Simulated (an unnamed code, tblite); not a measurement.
Removing and adding an electron: C₄H₁₆Si₆, a cluster cut from zinc blende SiC (hydrogen-capped). Total charge 0; singlet. Geometry: PBE-D4/def2-SVP. The unnamed code, gas phase; energy differences of separate SCF runs; the oxidised species was run as a doublet alone; the reduced species was run as a doublet alone.

```xyz
26

Si    0.5129    0.8280   -1.9824
Si    2.1489   -0.1870    0.4771
Si   -0.0099    2.0394    0.8500
Si   -2.1487    0.1882   -0.4773
Si   -0.5142   -0.8288    1.9818
Si    0.0110   -2.0390   -0.8488
C     1.3014    1.3162   -0.3221
C    -0.7981   -0.5025   -1.6241
C     0.8087   -1.4991    0.7912
C    -1.3118    0.6874    1.1559
H     1.5634    0.2876   -2.9216
H    -0.1255    2.0307   -2.6331
H     3.2139   -0.7363   -0.4403
H     2.8069    0.2113    1.7754
H    -0.6533    3.2555    0.2299
H     0.6265    2.4576    2.1530
H    -2.8133    1.3849   -1.1127
H    -3.2066   -0.8579   -0.2246
H     0.1132   -0.4396    3.2979
H    -1.5571   -1.8856    2.2526
H     1.0564   -2.6052   -1.7783
H    -1.0250   -3.1077   -0.6000
H     2.0726    2.0959   -0.5136
H    -1.2707   -0.8003   -2.5871
H     1.2876   -2.3880    1.2601
H    -2.0892    1.0943    1.8410
```

The xTB rows come from tblite. HOMO above LUMO, or a gap near zero within one spin, warns that the state may not be the lowest or that an electron is smeared out.

| level | −HOMO (eV) | vertical IE (eV) | −LUMO (eV) | vertical EA (eV) | HOMO–LUMO gap (eV) | IE − EA (eV) | remarks |
| --- | --- | --- | --- | --- | --- | --- | --- |
| GFN2-xTB | 10.30 | 12.26 | 5.39 | 3.39 | 4.90 | 8.87 | – |
| PBE-D4/def2-SVP | 6.98 | 9.09 | 0.79 | -0.94 | 6.19 | 10.03 | HOMO above zero (-1 doublet), gap within one spin near zero (+1 doublet), gap within one spin near zero (-1 doublet) |

Question: Estimate the rows for GFN1-xTB, PBE0-D4/def2-SVP.

Answer: 
```json
{"level": "GFN1-xTB", "−HOMO (eV)": "11.28", "vertical IE (eV)": "13.13", "−LUMO (eV)": "5.68", "vertical EA (eV)": "3.83", "HOMO–LUMO gap (eV)": "5.59", "IE − EA (eV)": "9.31", "remarks": "–"}
{"level": "PBE0-D4/def2-SVP", "−HOMO (eV)": "8.21", "vertical IE (eV)": "9.69", "−LUMO (eV)": "0.00", "vertical EA (eV)": "-1.19", "HOMO–LUMO gap (eV)": "8.21", "IE − EA (eV)": "10.88", "remarks": "HOMO above zero (-1 doublet)"}
```

   A HOMO above zero means that the electron is unbound at that level or that self-interaction error raises the level; the energy of removing that electron tells which. Raw xTB energy differences between charge states are shifted by several eV; the methods need an empirical correction for them. Sets without diffuse functions give affinities that are too small. A negative affinity means that the extra electron isn't bound; its size then hangs on the basis.

Wall-clock times with 26 atoms in the input: PBE-D4/def2-SVP single point in the unnamed code (3 runs), 8.5 to 43 s each on 4 threads; PBE0-D4/def2-SVP single point in the unnamed code (3 runs), 15 to 85 s each on 4 threads. They ran on Arm Neoverse V1. The times give a sense of scale, and aren't a controlled comparison. The hosts were shared with other jobs. The unnamed code was a development build.
